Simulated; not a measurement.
Sm I, 62 electrons, occupied as [Xe] 4f6 6s1 6p1 (not the ground configuration).

Calculated with a radial shooting solver on a logarithmic mesh with Libxc functionals: scalar-relativistic Kohn-Sham, SCAN, spin-polarised, spherical densities, finite nucleus; open shells are filled with parallel spins first (spin-orbit coupling, left out, can overturn this in heavy ions); meta-GGA in the generalised Kohn-Sham scheme; Fermi nuclear charge, rms radius 5.0819 fm.

Energy parts (hartree):
part                       energy
total                 -10428.4352
kinetic                11146.6173
electron-nucleus      -25384.4094
Hartree                 4046.0510
exchange-correlation    -236.6941

Orbitals (lengths in bohr, moments of r in powers of bohr; r(max) is where P^2 peaks):
orbital  occ.  eigenvalue (hartree)      <r^4>   r(max)      <r>      <r^2>
1s up       1             -1717.810  1.319e-06  0.01449  0.02274  0.0007050
1s down     1             -1717.810  1.319e-06  0.01449  0.02274  0.0007050
2s up       1             -281.4924  0.0002120  0.08206  0.09695    0.01110
2s down     1             -281.4896  0.0002119  0.08206  0.09695    0.01110
2p up       3             -250.9517  0.0001575  0.06637  0.08547   0.008918
2p down     3             -250.9495  0.0001574  0.06636  0.08547   0.008918
3s up       1             -62.04164   0.008295   0.2333   0.2546    0.07407
3s down     1             -61.95849   0.008261   0.2332   0.2543    0.07392
3p up       3             -52.42331   0.008710   0.2288   0.2532    0.07430
3p down     3             -52.33764   0.008667   0.2287   0.2529    0.07412
3d up       5             -39.41126   0.007074   0.1880   0.2312    0.06289
3d down     5             -39.34122   0.007022   0.1879   0.2309    0.06268
4s up       1             -12.55105     0.2078   0.5400   0.5791     0.3782
4s down     1             -12.34466     0.2084   0.5395   0.5793     0.3786
4p up       3              -9.37535     0.2729   0.5633   0.6131     0.4273
4p down     3              -9.16586     0.2745   0.5628   0.6134     0.4278
4d up       5              -4.91489     0.4438   0.5879   0.6709     0.5221
4d down     5              -4.69666     0.4540   0.5875   0.6722     0.5250
5s up       1              -1.67472      7.313    1.249    1.400      2.209
5s down     1              -1.60292      8.075    1.277    1.437      2.324
5p up       3              -0.92006      15.50    1.425    1.655      3.123
5p down     3              -0.86326      16.05    1.449    1.680      3.207
4f up       6              -0.18164      6.296   0.6132   0.9863      1.331
6s up       1              -0.18046      593.4    3.566    4.155      19.57
6p up       1              -0.07501       1889    4.684    5.514      34.57

The highest occupied level is 6p up at -2.041 eV. The electron density at the nucleus is 5.566e+05 e/bohr^3 (large components only). Spin moment in Bohr magnetons: 8.

Timing: the run behind this took 0.43 s (wall time) on one thread (processor not recorded).
